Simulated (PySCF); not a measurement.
Compound: C₄H₅BS.
SMILES: `c1ccsc1B`

Level: wB97X-D/def2-SVPD in PySCF, non-relativistic, on one gas-phase PBE0-D3(BJ)/def2-SVP geometry that isn't relaxed in the solvent. The solvent is an IEF-PCM continuum (van der Waals radii × 1.2). Only the electrostatic response of the medium enters.

| medium | total energy (Eh) | HOMO (eV) | LUMO (eV) | dipole (D) |
| --- | --- | --- | --- | --- |
| gas phase | -578.139945 | -9.195 | -0.358 | 2.002 |
| chloroform (ε = 4.711) | -578.142714 | -9.150 | -0.345 | 2.533 |

Question: What is E(solvent) − E(gas) in chloroform, in kcal/mol?

Answer: -578.142714 − (-578.139945) = -0.002769 Eh = -1.74 kcal/mol.

Question: Scale it by Onsager's factor (ε − 1)/(2ε + 1) to cyclohexane (ε = 2.017), and compare with the calculation.

Answer: The factor goes from 0.356 to 0.202, a ratio of 0.567, which gives -0.99 kcal/mol. The calculation gives -0.93 kcal/mol (total energy -578.141428 Eh), so the scaled value is 5.9 % too large in size.

Question: Scale the changes of the other columns the same way. What are the values in cyclohexane?

Answer: 
```json
{"quantity": "HOMO (eV)", "scaled": "-9.169", "computed": "-9.159", "difference": "-0.010"}
{"quantity": "LUMO (eV)", "scaled": "-0.350", "computed": "-0.339", "difference": "-0.011"}
{"quantity": "dipole (D)", "scaled": "2.303", "computed": "2.286", "difference": "+0.017"}
```

Question: How does each lowering split into the polarisation term (half the interaction with the induced surface charges) and the distortion of the solute's density?

Answer: chloroform: -1.96 + 0.22 kcal/mol, the distortion taking back 11 % of the polarisation term; cyclohexane: -0.99 + 0.06 kcal/mol, the distortion taking back 6 % of the polarisation term.

Note: wB97X-D ran without an empirical dispersion term, which enters the total energy and its gradient alone.

Timing: 3 timed runs behind this (TDDFT wB97X-D/def2-SVPD; inputs of 11 atoms) took 15 to 18 s of wall time each, on one thread of Arm Neoverse V2. The hosts were shared with other jobs.
